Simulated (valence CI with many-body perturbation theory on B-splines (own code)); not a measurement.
E1 line list for Ra7+

Level of theory: valence CI with perturbative core correlation (CI+MBPT): three valence electrons over a frozen Dirac-Fock core [Xe] 4f14 5d10, radial functions for each j: 11 s, 11 p, 9 d, 7 f, 5 g, 2 h, 1 i, with the one-electron correlation potential Σ1 (screened to all orders), the two-electron term Σ2, the three-electron term Σ3, Breit, model QED; selected single and double excitations, second order for the rest, scaled by the run's own slope (own B-spline code, finite nucleus).

No measured spectrum was set against this ion. As an estimate, levels hold to about 250 cm⁻¹ or 0.2 % of their energy and the worst to 1 %, as in measured heavy ions of charge 2 to 7; those with d or f electrons hold less well. Core correlation moves these levels by up to 16000 cm⁻¹, and in measured spectra 5 to 20 % of such shifts remained as error; rates that hang on mixing are uncertain with them. The list stops below the first excitations out of the core.

Lines 1 to 50 of 116 in falling wavelength, among levels below 379500 cm⁻¹, chosen from the strongest by gf and those to the six lowest levels. Wavelengths and rates use the calculated energies, so an error of 600 cm⁻¹ moves a line at 1579 nm by 9.5 % and its rate by three times that or more. Electric multipoles are in the length gauge, E1 and E2 with the static RPA response of the core. Weak lines are less certain than strong ones. Lines between different terms over intervals too small for the method are left out, as are lines whose strength nearly cancels. The highest levels of a list are the least certain.

Levels are named by their leading jj configuration (3d3/2^4 stands for four electrons in 3d with j = 3/2), which in mixed levels can hold well under half, so a name can repeat and another be missing. Letters in brackets count levels of one name in rising energy.

```
λ vac (nm)                       Upper                       Lower   A (s⁻¹)  S (a.u.) with core polarisation  S without
      1579       (6p1/2^2 6p3/2) J=3/2  (5f5/2 6s 6p1/2) J=5/2 [c]  6.80e+04                         5.28e-01   6.76e-01
      1555      (5f5/2 6s 6p3/2) J=3/2      (6s 6p1/2 6d3/2) J=5/2  4.98e+02                         3.70e-03   5.21e-03
      1255  (6s 6p1/2 6p3/2) J=3/2 [b]          (5f5/2 6s^2) J=5/2  8.55e+04                         3.34e-01   4.29e-01
      1253          (5f5/2 6s^2) J=5/2      (6s 6p1/2 6p3/2) J=5/2  2.27e+03                         1.32e-02   1.74e-02
      1037      (5f5/2 6s 6p3/2) J=5/2      (6s 6p1/2 6d3/2) J=3/2  2.09e+03                         6.90e-03   9.07e-03
     896.3          (5f7/2 6s^2) J=7/2      (6s 6p1/2 6p3/2) J=5/2  7.20e+04                         2.05e-01   2.61e-01
     780.7      (5f5/2 6s 6p3/2) J=3/2          (6s^2 7p1/2) J=1/2  2.56e+03                         2.40e-03   2.44e-03
     780.4      (5f5/2 6s 6p3/2) J=3/2      (6s 6p1/2 6d3/2) J=3/2  5.41e+02                         5.08e-04   9.67e-04
     617.0       (6p1/2^2 6p3/2) J=3/2      (5f5/2 6s 6p1/2) J=3/2  3.36e+03                         1.56e-03   2.13e-03
     584.7       (6p1/2^2 6p3/2) J=3/2  (5f5/2 6s 6p1/2) J=5/2 [b]  4.65e+04                         1.84e-02   2.17e-02
     500.7          (5f5/2 6s^2) J=5/2  (6s 6p1/2 6p3/2) J=3/2 [a]  3.97e+04                         1.48e-02   1.92e-02
     390.2       (6p1/2^2 6p3/2) J=3/2             (6s^2 7s) J=1/2  3.51e+04                         4.12e-03   4.61e-03
     331.1       (6p1/2^2 6p3/2) J=3/2  (5f5/2 6s 6p1/2) J=5/2 [a]  1.12e+06                         8.06e-02   1.02e-01
     294.4      (6s 6p1/2 6d3/2) J=3/2  (5f5/2 6s 6p1/2) J=5/2 [c]  2.48e+05                         1.25e-02   1.64e-02
     268.2      (5f5/2 6s 6p3/2) J=5/2       (6p1/2^2 6p3/2) J=3/2  2.56e+04                         1.46e-03   1.97e-03
     249.2      (6s 6p1/2 6d3/2) J=5/2  (5f7/2 6s 6p1/2) J=7/2 [c]  2.89e+06                         1.33e-01   1.55e-01
     247.8      (6s 6p1/2 6d3/2) J=5/2  (5f5/2 6s 6p1/2) J=5/2 [c]  3.20e+06                         1.44e-01   1.84e-01
     247.2      (5f5/2 6s 6p3/2) J=3/2       (6p1/2^2 6p3/2) J=3/2  1.49e+03                         4.44e-05   7.08e-05
     228.1      (6s 6p1/2 6d3/2) J=3/2      (5f5/2 6s 6p1/2) J=3/2  4.22e+06                         9.89e-02   1.26e-01
     228.0          (6s^2 7p1/2) J=1/2      (5f5/2 6s 6p1/2) J=3/2  1.94e+06                         2.27e-02   2.12e-02
     223.5      (6s 6p1/2 6d3/2) J=3/2  (5f5/2 6s 6p1/2) J=5/2 [b]  3.38e+05                         7.44e-03   9.09e-03
     217.2          (6s 6p3/2^2) J=5/2          (5f7/2 6s^2) J=7/2  3.48e+07                         1.06e+00   1.27e+00
     203.1          (6s 6p3/2^2) J=5/2          (5f5/2 6s^2) J=5/2  2.42e+06                         6.01e-02   7.42e-02
     199.1      (6s 6p1/2 6d3/2) J=5/2      (5f5/2 6s 6p1/2) J=3/2  8.80e+05                         2.05e-02   2.58e-02
     195.6      (6s 6p1/2 6d3/2) J=5/2  (5f5/2 6s 6p1/2) J=5/2 [b]  1.26e+07                         2.78e-01   3.51e-01
     187.7      (6s 6p1/2 6d3/2) J=3/2             (6s^2 7s) J=1/2  1.27e+05                         1.66e-03   1.81e-03
     187.7          (6s^2 7p1/2) J=1/2             (6s^2 7s) J=1/2  6.51e+08                         4.25e+00   4.58e+00
     184.6      (6s 6p1/2 6d3/2) J=5/2  (5f7/2 6s 6p1/2) J=7/2 [b]  7.76e+07                         1.45e+00   1.74e+00
     173.4       (6p1/2^2 6p3/2) J=3/2          (6s 6p3/2^2) J=3/2  2.17e+06                         2.23e-02   3.35e-02
     172.9      (6s 6p1/2 6d3/2) J=3/2  (5f5/2 6s 6p1/2) J=5/2 [a]  2.64e+08                         2.70e+00   3.27e+00
     172.0          (6s^2 6d3/2) J=3/2          (5f5/2 6s^2) J=5/2  1.88e+08                         1.89e+00   2.19e+00
     169.4      (6s 6p1/2 6d3/2) J=5/2  (5f7/2 6s 6p1/2) J=7/2 [a]  1.24e+08                         1.78e+00   2.14e+00
     167.1       (6p1/2^2 6p3/2) J=3/2          (6s 6p3/2^2) J=1/2  6.08e+05                         5.60e-03   9.84e-03
     156.0          (6s 6p1/2^2) J=1/2          (6s^2 6p3/2) J=3/2  4.05e+06                         1.52e-02   2.35e-02
     155.7      (6s 6p1/2 6d3/2) J=5/2  (5f5/2 6s 6p1/2) J=5/2 [a]  1.11e+07                         1.24e-01   1.51e-01
     146.5       (6p1/2^2 6p3/2) J=3/2          (6s^2 6d5/2) J=5/2  3.26e+05                         2.02e-03   2.73e-03
     142.3          (6s^2 6d5/2) J=5/2          (5f7/2 6s^2) J=7/2  2.48e+08                         2.12e+00   2.40e+00
     136.2          (6s^2 6d5/2) J=5/2          (5f5/2 6s^2) J=5/2  9.12e+06                         6.82e-02   7.26e-02
     119.6       (6p1/2^2 6p3/2) J=3/2          (6s^2 6d3/2) J=3/2  2.18e+06                         7.37e-03   1.35e-02
     119.0          (6s 6p3/2^2) J=3/2          (5f5/2 6s^2) J=5/2  1.09e+07                         3.64e-02   3.43e-02
     117.2      (6s 6p1/2 6d3/2) J=3/2          (6s 6p3/2^2) J=3/2  1.68e+06                         5.35e-03   1.05e-02
     117.2          (6s^2 7p1/2) J=1/2          (6s 6p3/2^2) J=3/2  9.70e+07                         1.54e-01   1.54e-01
     114.3      (6s 6p1/2 6d3/2) J=3/2          (6s 6p3/2^2) J=1/2  5.34e+04                         1.57e-04   1.59e-04
     114.3          (6s^2 7p1/2) J=1/2          (6s 6p3/2^2) J=1/2  4.95e+07                         7.30e-02   8.23e-02
     109.1      (6s 6p1/2 6d3/2) J=5/2          (6s 6p3/2^2) J=3/2  1.11e+06                         4.27e-03   7.06e-03
     108.1       (6p1/2^2 6p3/2) J=3/2          (6s 6p3/2^2) J=5/2  4.76e+06                         1.19e-02   2.16e-02
     104.3      (6s 6p1/2 6d3/2) J=3/2          (6s^2 6d5/2) J=5/2  2.64e+05                         5.91e-04   1.32e-03
     97.75      (6s 6p1/2 6d3/2) J=5/2          (6s^2 6d5/2) J=5/2  4.75e+05                         1.31e-03   4.45e-03
     92.30  (5f5/2 6s 6p1/2) J=5/2 [a]          (5f7/2 6s^2) J=7/2  8.63e+06                         2.01e-02   2.71e-02
     89.91      (6s 6p1/2 6d3/2) J=3/2          (6s^2 6d3/2) J=3/2  1.64e+07                         2.36e-02   4.24e-02
```

Cost: the run behind this needed 2.6 min on one thread of Intel Xeon at 2.3 GHz. The host was shared with other jobs.
